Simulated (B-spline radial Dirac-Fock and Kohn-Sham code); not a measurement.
Level of theory: relaxed Dirac-Fock hole states (ΔSCF) with Breit and QED corrections and a finite nucleus; an atomic code on a B-spline grid. Free atoms and ions in their tabulated ground configurations, energies from the vacuum level.

Q: Order these levels by binding energy, lowest first.
A. Pt³⁺ 5p1/2
B. Gd 5s
C. Cf⁺ 6p1/2
D. Np⁷⁺ 5f
E. Pd⁺ 4p1/2
F. Np⁶⁺ 6p1/2

A: C (45.67 eV), B (58.33 eV), E (76.51 eV), D (95.78 eV), F (103.0 eV), A (112.9 eV).

Values without a named source are computed, but for edge energies of neutral atoms, which are taken from tables.
